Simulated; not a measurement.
Consider the formal exchange of groups at the Se–C bond: `O=C(O)[Se][GaH2]` + `Cc1ccccc1` → `[GaH2][SeH]` + `Cc1ccccc1C(=O)O`.

Gas-phase electronic energies from the program, PBE0-D4/def2-TZVP geometries. CCSD(T)/CBS adds triple-zeta CCSD(T) − MP2 to the extrapolated MP2 energy (def2 sets, frozen cores). DFT in def2-TZVPP. For Ga, Se outer-core shells are correlated without core-valence functions, which leaves a few kJ/mol of doubt a bond. Scalar relativity is left out up to krypton. One conformer a species, not always the lowest. Close contacts that the SMILES don't draw, and that count in the energies: Ga···O 2.18 Å in `O=C(O)[Se][GaH2]`.

Question: Is it downhill or uphill in electronic energy at CCSD(T)/CBS, and by how much? (An estimate is asked.)

Answer: the program gave: Downhill: ΔE = -16.7 kJ/mol.

Question: What do these levels give: LDA (SPW92), PBE-D4, revPBE-D4, r2SCAN0-D4, ωB97M-V, BHLYP? (Estimate.)

Answer: the program gave: LDA (SPW92) -20.8, PBE-D4 -13.6, revPBE-D4 -12.1, r2SCAN0-D4 -20.3, ωB97M-V -17.7, BHLYP -24.7 kJ/mol.

Largest T1 diagnostic among the species: 0.015.

From r2SCAN to r2SCAN0 (25 % exact exchange), in def2-TZVPP and without D4, ΔE moves by −5.2 kJ/mol. Leaving LDA and LC-ωPBE aside and taking each functional with its dispersion term where it has one, the values, not all of them listed here, spread over 11.1 kJ/mol, from BHLYP-D4 to revPBE-D4. LDA lies −7.9 kJ/mol from PBE without D4. At CCSD(T), def2-SVP lies −16.8 kJ/mol from the extrapolated value and def2-TZVPP −0.1 kJ/mol.

Wall times of runs on species here (5 to 18 atoms): revPBE-D4/def2-TZVPP single point (4 runs), 1.4 to 9 s each on 2 to 4 threads, plus one NVIDIA H100 GPU for 2 of the runs; PBE0-D4/def2-TZVP vibrational analysis (3 runs), 51 s to 3.3 min each on 2 to 4 threads, plus one NVIDIA H100 GPU for one of the runs. They ran on AMD EPYC 7R13 or Arm Neoverse V2 (where recorded). Some hosts and some GPUs were shared, and the program was a development build.
